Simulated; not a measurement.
Species: Db IV. Configuration: [Rn] 5f14 6d(up 1, down 0) 7s1 (not the ground configuration). Method: scalar-relativistic Kohn-Sham, SCAN, spin-polarised, spherical densities, finite nucleus; open shells are filled with parallel spins first (spin-orbit coupling, left out, can overturn this in heavy ions); meta-GGA in the generalised Kohn-Sham scheme; Fermi nuclear charge, rms radius 5.96 fm (estimated from 0.836 A^(1/3) + 0.57 fm); computed with a radial shooting solver on a logarithmic mesh with Libxc functionals.

Unscreened Slater integrals over Kohn-Sham orbitals (cm^-1). They are taken over the spin-up orbitals.

\begin{tabular}{lr}
integral & value \\ \hline
F0(6d,6d) & 98241 \\
F2(6d,6d) & 53096 \\
F4(6d,6d) & 35627 \\
F0(6d,7s) & 84553 \\
G2(6d,7s) & 31375 \\
F0(6d,5f) & 121630 \\
F2(6d,5f) & 36870 \\
F4(6d,5f) & 18664 \\
G1(6d,5f) & 16003 \\
G3(6d,5f) & 13097 \\
G5(6d,5f) & 10191 \\
F0(6d,6p) & 112700 \\
F2(6d,6p) & 55200 \\
G1(6d,6p) & 61612 \\
G3(6d,6p) & 38768 \\
F0(7s,7s) & 76952 \\
F0(7s,5f) & 97420 \\
G3(7s,5f) & 5740.7 \\
F0(7s,6p) & 91908 \\
G1(7s,6p) & 12092 \\
F0(5f,5f) & 222530 \\
F2(5f,5f) & 111510 \\
F4(5f,5f) & 73415 \\
F6(5f,5f) & 54167 \\
F0(5f,6p) & 162810 \\
F2(5f,6p) & 67461 \\
G2(5f,6p) & 38198 \\
G4(5f,6p) & 29053 \\
F0(6p,6p) & 140100 \\
F2(6p,6p) & 77003 \\
\end{tabular}

Derived for the open shells (J is the average intra-shell exchange parameter used in DFT+U). 6d: Racah B = F2/49 - 5 F4/441 = 679.6 cm^-1, C = 35 F4/441 = 2828 cm^-1, C/B = 4.16, F4/F2 = 0.671, J = (F2 + F4)/14 = 6337 cm^-1.

Timing: the calculation behind this took 0.43 s of wall time on one thread (processor not recorded).
